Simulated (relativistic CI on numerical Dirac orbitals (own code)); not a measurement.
## Bh CV: sensitivity of the levels to the model

Base calculation: Dirac-Coulomb-Breit CI, orbitals from a KLI potential per configuration, QED by a radiative potential, unscaled Slater integrals.

Configurations in the expansion (outside the closed core 1s2): 2s, 2p, 3s, 3p, 3d, 4s, 4p, 4d, 4f, 5s, 5p, 5d, 5f, 5g, 6s, 6p, 6d. Levels of other configurations are missing.

Variants: (1) valence Slater integrals scaled by 0.9; (2) QED terms removed; (3) one mean potential for all configurations. Shifts of the energy above 2s 2S_1/2, in eV, for the lowest level and the first level of each name with at least 55 % of one term (blank where a level changes its place among those of its configuration and J or its character, or is not in the variant):

```
     Level     Base  Δ(1)   Δ(2)  Δ(3)
 2s 2S_1/2      0.0   0.0    0.0   0.0
2p 2P°_1/2    331.2   0.0  +62.8  +1.1
2p 2P°_3/2   9407.8   0.0  +69.3  +0.6
 3s 2S_1/2  28053.6   0.0  +64.9  -0.7
3p 2P°_1/2  28131.0   0.0  +83.8  -0.4
3p 2P°_3/2  30847.1   0.0  +84.4  -0.4
 3d 2D_3/2  30853.3   0.0  +90.3  -0.9
 3d 2D_5/2  31459.7   0.0  +89.3  -0.9
 4s 2S_1/2  37407.9   0.0  +80.3  -0.8
4p 2P°_1/2  37437.1   0.0  +88.0  -0.7
4p 2P°_3/2  38562.0   0.0  +88.1  -0.7
 4d 2D_3/2  38565.0   0.0  +90.4  -0.9
4f 2F°_5/2  38823.5   0.0  +90.8  -1.0
 4d 2D_5/2  38824.0   0.0  +90.0  -0.9
4f 2F°_7/2  38944.1   0.0  +90.6  -1.0
 5s 2S_1/2  41558.9   0.0  +85.5  -0.9
5p 2P°_1/2  41572.9   0.0  +89.4  -0.8
5p 2P°_3/2  42138.5   0.0  +89.4  -0.8
 5d 2D_3/2  42140.1   0.0  +90.5  -1.0
5f 2F°_5/2  42272.7   0.0  +90.8  -1.0
 5d 2D_5/2  42272.9   0.0  +90.3  -0.9
 5g 2G_7/2  42334.7   0.0  +90.8  -1.0
```

At this charge energies of transitions that change n are usually good to better than 1 %, and those within a shell (Δn = 0) to a few per cent.

Ionisation energy from the two ground configurations alone: base 48406.3 eV; QED terms removed 48497.3 eV.

Run times: 4 timed runs behind this took 0.25 to 1.3 s of wall time each, on one thread (processor not recorded).
